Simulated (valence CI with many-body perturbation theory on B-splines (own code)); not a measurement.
E1 line list for Cn96+

Computed by configuration interaction combined with many-body perturbation theory (CI+MBPT): six valence electrons over a frozen Dirac-Fock core [Ne], radial functions for each j: 9 s, 9 p, 8 d, 6 f, 3 g, 1 h, with the one-electron correlation potential Σ1, the two-electron term Σ2, the three-electron term Σ3, Breit, model QED; selected CI, second order for the rest, scaled by the run's own slope (own B-spline code, finite nucleus).

No measured spectrum was set against this ion. As an estimate, large intervals hold to a few tenths of a per cent, small ones and those within an open d or f shell to about a per cent. Among the levels kept, up to 1700 cm⁻¹ of a level comes from second order outside the variational space, and about a tenth of that is noise between levels of different J, which matters for small intervals. The start configuration was taken from a lighter ion of the sequence.

Lines 51 to 100 of 181 in falling wavelength, among levels below 31104 × 10³ cm⁻¹, chosen from the strongest by gf and those to the six lowest levels. Wavelengths and rates use the calculated energies. Electric multipoles are in the length gauge with retardation, E1 and E2 with the static RPA response of the core. Weak lines are less certain than strong ones. Lines between different terms over intervals too small for the method are left out, as are lines whose strength nearly cancels. The highest levels of a list are the least certain.

Levels are named by their leading jj configuration (3d3/2^4 stands for four electrons in 3d with j = 3/2), which in mixed levels can hold well under half, so a name can repeat and another be missing. Letters in brackets count levels of one name in rising energy.

| λ vac (nm) | Upper | Lower | A (s⁻¹) | log gf | Branch % |
| --- | --- | --- | --- | --- | --- |
| 3.196 | (3s^2 3p1/2^2 3p3/2 3d3/2) J=1 | (3s^2 3p1/2^2 3p3/2^2) J=0 | 1.81e+10 | -2.08 | 30.0 |
| 3.188 | (3s^2 3p1/2 3p3/2^2 3d3/2) J=0 | (3s^2 3p1/2 3p3/2^3) J=1 | 4.87e+10 | -2.13 | 19.2 |
| 3.178 | (3s^2 3p1/2^2 3d3/2 3d5/2) J=3 | (3s^2 3p1/2^2 3p3/2 3d5/2) J=3 | 9.91e+09 | -1.98 | 0.3 |
| 3.174 | (3s 3p1/2^2 3p3/2^2 3d3/2) J=1 [b] | (3s^2 3p1/2 3p3/2^2 3d3/2) J=0 | 4.38e+10 | -1.70 | 0.1 |
| 3.153 | (3s^2 3p1/2 3p3/2 3d3/2^2) J=3 [a] | (3s^2 3p1/2 3p3/2^2 3d3/2) J=4 | 1.44e+11 | -0.82 | 0.3 |
| 3.151 | (3s 3p1/2^2 3p3/2^2 3d3/2) J=1 [b] | (3s^2 3p1/2 3p3/2^2 3d3/2) J=2 [a] | 4.62e+10 | -1.69 | 0.1 |
| 3.116 | (3s^2 3p1/2 3p3/2 3d3/2^2) J=1 [a] | (3s^2 3p1/2 3p3/2^2 3d3/2) J=1 [b] | 3.76e+10 | -1.78 | 0.2 |
| 3.116 | (3s 3p1/2^2 3p3/2^2 3d3/2) J=3 | (3s 3p1/2^2 3p3/2^3) J=2 | 3.12e+10 | -1.50 | 0.1 |
| 3.116 | (3s^2 3p1/2 3p3/2 3d3/2^2) J=2 | (3s^2 3p1/2 3p3/2^2 3d3/2) J=2 [a] | 8.16e+09 | -2.23 | 0.1 |
| 3.109 | (3s^2 3p1/2^2 3d3/2 3d5/2) J=1 | (3s^2 3p1/2^2 3p3/2 3d5/2) J=1 | 9.34e+09 | -2.39 | 0.2 |
| 3.102 | (3s 3p1/2^2 3p3/2^2 3d3/2) J=0 | (3s^2 3p1/2 3p3/2^2 3d3/2) J=1 [b] | 2.48e+11 | -1.45 | 0.6 |
| 3.068 | (3s^2 3p1/2 3p3/2 3d3/2^2) J=1 [b] | (3s^2 3p1/2 3p3/2^2 3d3/2) J=1 [c] | 1.28e+10 | -2.27 | 0.0 |
| 3.052 | (3s^2 3p1/2^2 3p3/2 3d3/2) J=2 | (3s^2 3p1/2^2 3p3/2^2) J=2 | 2.70e+10 | -1.72 | 100.0 |
| 3.045 | (3s 3p1/2^2 3p3/2^2 3d3/2) J=1 [b] | (3s^2 3p1/2 3p3/2^2 3d3/2) J=1 [a] | 2.11e+10 | -2.05 | 0.1 |
| 3.037 | (3s^2 3p1/2^2 3d3/2^2) J=2 | (3s^2 3p1/2^2 3p3/2 3d3/2) J=1 | 2.53e+10 | -1.76 | 32.2 |
| 3.036 | (3s 3p1/2^2 3p3/2^2 3d3/2) J=1 [c] | (3s^2 3p1/2 3p3/2^2 3d3/2) J=2 [b] | 1.61e+10 | -2.17 | 0.0 |
| 3.036 | (3s^2 3p1/2^2 3d3/2 3d5/2) J=2 | (3s^2 3p1/2^2 3p3/2 3d5/2) J=3 | 2.02e+10 | -1.86 | 0.6 |
| 3.033 | (3s^2 3p1/2 3p3/2 3d3/2^2) J=1 [a] | (3s^2 3p1/2 3p3/2^2 3d3/2) J=0 | 6.35e+09 | -2.58 | 0.0 |
| 3.027 | (3s^2 3p1/2^2 3d3/2^2) J=2 | (3s^2 3p1/2^2 3p3/2 3d3/2) J=3 | 2.19e+10 | -1.82 | 27.8 |
| 3.001 | (3s 3p1/2^2 3p3/2^2 3d3/2) J=2 [b] | (3s^2 3p1/2 3p3/2^2 3d3/2) J=1 [b] | 1.32e+10 | -2.05 | 0.0 |
| 3.000 | (3s^2 3p1/2^2 3d3/2 3d5/2) J=4 | (3s^2 3p1/2^2 3p3/2 3d5/2) J=3 | 1.06e+10 | -1.89 | 0.3 |
| 2.986 | (3s 3p1/2^2 3p3/2^2 3d3/2) J=2 [c] | (3s^2 3p1/2 3p3/2^2 3d3/2) J=2 [b] | 9.71e+09 | -2.19 | 0.0 |
| 2.981 | (3s 3p1/2^2 3p3/2^2 3d3/2) J=2 [b] | (3s^2 3p1/2 3p3/2^2 3d3/2) J=3 [a] | 2.35e+10 | -1.81 | 0.1 |
| 2.977 | (3s^2 3p1/2 3p3/2 3d3/2^2) J=1 [b] | (3s^2 3p1/2 3p3/2^2 3d3/2) J=2 [c] | 3.88e+10 | -1.81 | 0.0 |
| 2.965 | (3s^2 3p1/2^2 3d3/2 3d5/2) J=3 | (3s^2 3p1/2^2 3p3/2 3d5/2) J=2 | 1.83e+10 | -1.77 | 0.5 |
| 2.949 | (3s^2 3p1/2 3p3/2 3d3/2^2) J=4 | (3s^2 3p1/2 3p3/2^2 3d3/2) J=4 | 1.42e+10 | -1.78 | 0.0 |
| 2.946 | (3s^2 3p1/2 3p3/2^2 3d3/2) J=2 [b] | (3s^2 3p1/2 3p3/2^3) J=2 | 1.53e+10 | -2.00 | 0.2 |
| 2.946 | (3s^2 3p1/2^2 3p3/2 3d3/2) J=3 | (3s^2 3p1/2^2 3p3/2^2) J=2 | 1.16e+10 | -1.98 | 100.0 |
| 2.941 | (3s^2 3p1/2 3p3/2 3d3/2^2) J=3 [b] | (3s^2 3p1/2 3p3/2^2 3d3/2) J=4 | 8.48e+09 | -2.11 | 0.0 |
| 2.936 | (3s^2 3p1/2^2 3p3/2 3d3/2) J=1 | (3s^2 3p1/2^2 3p3/2^2) J=2 | 4.21e+10 | -1.79 | 70.0 |
| 2.922 | (3s^2 3p1/2^2 3d3/2^2) J=2 | (3s^2 3p1/2^2 3p3/2 3d3/2) J=2 | 3.15e+10 | -1.70 | 40.0 |
| 2.893 | (3s^2 3p1/2 3p3/2 3d3/2^2) J=4 | (3s^2 3p1/2 3p3/2^2 3d3/2) J=3 [a] | 1.17e+10 | -1.88 | 0.0 |
| 2.881 | (3s^2 3p1/2 3p3/2 3d3/2^2) J=2 | (3s 3p1/2^2 3p3/2^3) J=2 | 4.50e+09 | -2.55 | 0.0 |
| 2.849 | (3s^2 3p1/2^2 3d3/2 3d5/2) J=3 | (3s^2 3p1/2^2 3p3/2 3d5/2) J=4 | 1.46e+10 | -1.91 | 0.4 |
| 2.814 | (3s^2 3p1/2 3p3/2 3d3/2^2) J=3 [b] | (3s^2 3p1/2 3p3/2^2 3d3/2) J=2 [a] | 1.44e+10 | -1.92 | 0.0 |
| 2.804 | (3s 3p1/2^2 3p3/2^2 3d3/2) J=1 [c] | (3s^2 3p1/2 3p3/2^2 3d3/2) J=1 [b] | 1.92e+10 | -2.17 | 0.0 |
| 2.788 | (3s^2 3p1/2 3p3/2 3d3/2^2) J=3 [a] | (3s 3p1/2^2 3p3/2^3) J=2 | 4.34e+09 | -2.45 | 0.0 |
| 2.768 | (3s^2 3p1/2^2 3d3/2 3d5/2) J=1 | (3s^2 3p1/2^2 3p3/2 3d5/2) J=2 | 3.39e+10 | -1.93 | 0.9 |
| 2.763 | (3s^2 3p1/2 3p3/2^2 3d3/2) J=3 [b] | (3s^2 3p1/2 3p3/2^3) J=2 | 5.99e+09 | -2.32 | 0.0 |
| 2.744 | (3s 3p1/2^2 3p3/2^2 3d3/2) J=2 [c] | (3s^2 3p1/2 3p3/2^2 3d3/2) J=3 [a] | 4.21e+10 | -1.62 | 0.0 |
| 2.731 | (3s^2 3p1/2^2 3d3/2^2) J=0 | (3s^2 3p1/2^2 3p3/2 3d3/2) J=1 | 1.09e+11 | -1.91 | 100.0 |
| 2.720 | (3s 3p1/2^2 3p3/2^2 3d3/2) J=1 [c] | (3s^2 3p1/2 3p3/2^2 3d3/2) J=2 [a] | 3.45e+10 | -1.94 | 0.0 |
| 2.705 | (3s^2 3p1/2^2 3d3/2 3d5/2) J=4 | (3s^2 3p1/2^2 3p3/2 3d5/2) J=4 | 4.38e+10 | -1.36 | 1.2 |
| 2.700 | (3s 3p1/2^2 3p3/2^2 3d3/2) J=2 [b] | (3s 3p1/2^2 3p3/2^3) J=2 | 8.38e+09 | -2.34 | 0.0 |
| 2.680 | (3s 3p1/2^2 3p3/2^2 3d3/2) J=2 [c] | (3s^2 3p1/2 3p3/2^2 3d3/2) J=2 [a] | 9.48e+09 | -2.29 | 0.0 |
| 2.650 | (3s^2 3p1/2 3p3/2^2 3d3/2) J=2 [c] | (3s^2 3p1/2 3p3/2^3) J=2 | 7.13e+09 | -2.43 | 0.0 |
| 2.514 | (3s^2 3p1/2 3p3/2^2 3d3/2) J=1 [c] | (3s^2 3p1/2 3p3/2^3) J=1 | 2.72e+10 | -2.11 | 0.0 |
| 2.453 | (3s^2 3p1/2 3p3/2^2 3d3/2) J=1 [d] | (3s^2 3p1/2 3p3/2^3) J=2 | 9.89e+09 | -2.57 | 0.0 |
| 1.299 | (3s^2 3p1/2^2 3d5/2^2) J=2 | (3s^2 3p1/2^2 3p3/2 3d5/2) J=1 | 1.81e+12 | -0.64 | 24.8 |
| 1.295 | (3s^2 3p1/2^2 3d5/2^2) J=4 | (3s^2 3p1/2^2 3p3/2 3d5/2) J=3 | 4.87e+12 | 0.04 | 72.7 |

(1) How does gf follow from A for the line at 2.650 nm?

Answers

(1) gf = 1.4992 × (2J+1)_upper × A / σ², with σ = 3773975 cm⁻¹ and 2J+1 = 5: gf = 0.00375.

Timing: the calculation behind this needed 5.1 min of wall time on one thread of Intel Xeon at 2.3 GHz. The host was shared with other jobs.
